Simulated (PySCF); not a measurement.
PySCF was given this input:
```python
from pyscf import gto, scf, dft

mol = gto.Mole()
mol.atom = '''
    C     2.604207   -0.060805    0.219421
    C     1.237371    0.306499    0.338318
    O     0.885863    1.300692    0.990787
    C     0.296236   -0.557881   -0.377210
    C    -1.043173   -0.386951   -0.373483
    C    -1.754079    0.712760    0.329687
    O    -1.874517   -1.226436   -1.021841
    H     3.352421    0.541361    0.703542
    H     2.924672   -0.885447   -0.390659
    H     0.721473   -1.389357   -0.924747
    H    -1.407705    0.781671    1.358852
    H    -2.825475    0.537380    0.290195
    H    -1.515844    1.666477   -0.138083
    H    -1.383688   -1.927867   -1.471065
'''
mol.basis = '6-31g*'
mol.charge = 0
mol.spin = 1
mol.verbose = 4
mol.build()

mf = dft.UKS(mol)
mf.xc = 'b3lyp'
mf.kernel()
```

What does this run give for the <S^2>, Mulliken (on the basis functions themselves) charges in atom order, total energy?


```yaml
"<S^2>": 0.762
Mulliken (on the basis functions themselves) charges in atom order: C1 -0.34, C2 0.42, O3 -0.47, C4 -0.30, C5 0.39, C6 -0.50, O7 -0.59, H8 0.17, H9 0.16, H10 0.10, H11 0.20, H12 0.16, H13 0.19, H14 0.42
total_energy: -345.111095 Ha
```

These values belong to the state on which the SCF converged, which isn't shown to be the lowest.

Roughly what does it cost on one core?

roughly 30 core-seconds.
